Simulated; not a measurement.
# Ligand exchange: H2O + Si2N2H8 → H3NO + SiH2(NH2)(SiH3)

Species: H2O (water) `O`, singlet; Si2N2H8 `N[SiH2][SiH2]N`, singlet; H3NO (hydroxylamine) `NO`, singlet; SiH2(NH2)(SiH3), singlet. The partners trade H for NH2: O–H and Si–NH2 bonds give way to O–NH2 and Si–H.

Shapes, held fixed at every level: PBE0-D4/def2-TZVP. Flexible molecules stand in one conformer, not always the lowest. Programs: an electronic-structure code. Electronic energies: no zero-point or thermal term.

(1) Estimate ΔE of this reaction.

## Answers

(1) The highest level, CCSD(T)/CBS estimate, gives ΔE = +277.8 kJ/mol; the levels span +239.9 to +277.8. The column of differences is taken from that level and isn't an error. No measured value is set beside it here. The CBS estimate extrapolates MP2 from def2-TZVPP and def2-QZVPP and adds CCSD(T) − MP2 in the triple-zeta set, cores frozen. CCSD(T)/CBS estimate lies outside the range of all other levels here, so it shouldn't be taken on trust. Core time is wall time times threads, on shared x86 and Arm servers, and rough.

| level | kind | ΔE (kJ/mol) | less CCSD(T)/CBS estimate | core time (sum over the molecules) |
| --- | --- | --- | --- | --- |
| HF/def2-TZVPP | Hartree–Fock | +268.4 | -9.4 | – |
| SPW92/def2-TZVPP | LDA | +260.6 | -17.2 | 14 s |
| PBE-D4/def2-TZVPP | GGA | +252.3 | -25.5 | 24 s |
| PBE0-D4/def2-TZVPP | global hybrid | +262.6 | -15.2 | 29 s |
| r2SCAN0-D4/def2-TZVPP | global hybrid | +272.8 | -5.0 | 41 s |
| wB97M-V/def2-TZVPP | range-separated hybrid | +267.2 | -10.6 | 88 s |
| CCSD(T)/def2-SVP | coupled cluster or CI | +239.9 | -37.9 | 25 s |
| CCSD(T)/CBS estimate | coupled cluster or CI | +277.8 | 0.0 | 11 min |

Timing: 31 of the runs behind this (inputs of 3 to 12 atoms) needed 0.15 to 68 s of wall time each (median 1.8 s), on 2 to 4 threads of AMD EPYC 7R13 or Intel Xeon 6975P-C (where recorded), plus one NVIDIA H100 GPU for one of the runs. Of these: PBE-D4/def2-TZVPP single point (4 runs), 0.25 to 6 s each on 2 to 4 threads; PBE0-D4/def2-TZVP vibrational analysis (3 runs), 0.8 to 68 s each on 2 to 4 threads. This isn't a like-for-like benchmark. Some hosts and some GPUs were shared, and the program was a development build.
